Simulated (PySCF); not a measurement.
Isomers of C6H6NO2P.

All values: PBE0/pcSseg-1 (PySCF) at GFN2-xTB geometries, gas phase, one conformer each.

(1) Rank by HOMO energy, lowest first.
A. `[CH3:1][O:2][c:3]1[n:4][cH:5][cH:6][p:7][c:8]1[CH:9]=[O:10]` with C1–O2–C3–N4 0°, P7–C8–C9–O10 0°
B. `[CH3:1][O:2][C:3](=[O:4])[c:5]1[cH:6][n:7][cH:8][cH:9][p:10]1` with C1–O2–C3–O4 0°, O2–C3–C5–C6 180°
C. `[CH3:1][O:2][C:3](=[O:4])[c:5]1[cH:6][n:7][cH:8][p:9][cH:10]1` with C1–O2–C3–O4 0°, O2–C3–C5–C6 0°

(2) Rank by dipole moment, lowest first.
A. `[CH3:1][O:2][C:3](=[O:4])[c:5]1[cH:6][n:7][cH:8][p:9][cH:10]1` with C1–O2–C3–O4 0°, O2–C3–C5–C6 0°
B. `[CH3:1][O:2][c:3]1[n:4][cH:5][p:6][cH:7][c:8]1[CH:9]=[O:10]` with C1–O2–C3–N4 0°, C7–C8–C9–O10 0°
C. `[CH3:1][O:2][C:3](=[O:4])[c:5]1[cH:6][n:7][cH:8][cH:9][p:10]1` with C1–O2–C3–O4 0°, O2–C3–C5–C6 180°
D. `[CH3:1][O:2][C:3](=[O:4])[c:5]1[cH:6][cH:7][p:8][cH:9][n:10]1` with C1–O2–C3–O4 0°, O2–C3–C5–C6 180°
E. `[CH3:1][O:2][c:3]1[n:4][cH:5][cH:6][p:7][c:8]1[CH:9]=[O:10]` with C1–O2–C3–N4 0°, P7–C8–C9–O10 0°

(3) Rank by the lowest Hirshfeld charge on any atom, highest value first.
A. `[CH3:1][O:2][c:3]1[n:4][cH:5][p:6][cH:7][c:8]1[CH:9]=[O:10]` with C1–O2–C3–N4 0°, C7–C8–C9–O10 0°
B. `[CH3:1][O:2][c:3]1[n:4][cH:5][cH:6][p:7][c:8]1[CH:9]=[O:10]` with C1–O2–C3–N4 0°, P7–C8–C9–O10 0°
C. `[CH3:1][O:2][C:3](=[O:4])[c:5]1[cH:6][cH:7][p:8][cH:9][n:10]1` with C1–O2–C3–O4 0°, O2–C3–C5–C6 180°

Answers

(1) B (-7.59 eV), A (-7.43 eV), C (-7.28 eV).

(2) D (0.21 D), A (1.78 D), C (2.83 D), B (3.57 D), E (4.06 D).

(3) A (-0.220 e), B (-0.232 e), C (-0.254 e).

All values together:

```
         SMILES  μ (D)  HOMO (eV)  LUMO (eV)  lowest IAO charge (e)  highest IAO charge (e)  lowest Hirshfeld charge (e)  highest Hirshfeld charge (e)
COC(=O)c1cncpc1   1.78      -7.28      -2.20             -0.464 (O)              +0.512 (C)                   -0.246 (O)                    +0.207 (C)
COC(=O)c1ccpcn1   0.21      -7.29      -2.58             -0.475 (O)              +0.503 (C)                   -0.254 (O)                    +0.200 (C)
  COc1nccpc1C=O   4.06      -7.43      -2.80             -0.439 (C)              +0.513 (P)                   -0.232 (O)                    +0.180 (P)
COC(=O)c1cnccp1   2.83      -7.59      -2.59             -0.459 (O)              +0.513 (C)                   -0.248 (O)                    +0.195 (C)
  COc1ncpcc1C=O   3.57      -7.20      -2.46             -0.392 (O)              +0.342 (C)                   -0.220 (O)                    +0.151 (C)
```

Conformers: `[CH3:1][O:2][C:3](=[O:4])[c:5]1[cH:6][n:7][cH:8][p:9][cH:10]1` with C1–O2–C3–O4 0°, O2–C3–C5–C6 0°; `[CH3:1][O:2][C:3](=[O:4])[c:5]1[cH:6][cH:7][p:8][cH:9][n:10]1` with C1–O2–C3–O4 0°, O2–C3–C5–C6 180°; `[CH3:1][O:2][c:3]1[n:4][cH:5][cH:6][p:7][c:8]1[CH:9]=[O:10]` with C1–O2–C3–N4 0°, P7–C8–C9–O10 0°; `[CH3:1][O:2][C:3](=[O:4])[c:5]1[cH:6][n:7][cH:8][cH:9][p:10]1` with C1–O2–C3–O4 0°, O2–C3–C5–C6 180°; `[CH3:1][O:2][c:3]1[n:4][cH:5][p:6][cH:7][c:8]1[CH:9]=[O:10]` with C1–O2–C3–N4 0°, C7–C8–C9–O10 0°.

Time and hardware: 5 timed runs behind this (PBE0/pcSseg-1 NMR shielding; inputs of 16 atoms) took 35 s to 2.1 min of wall time each (median 1.8 min), on one thread of Arm Neoverse N1 or Arm Neoverse V1 (where recorded). Some hosts were shared with other jobs, which can slow a run.
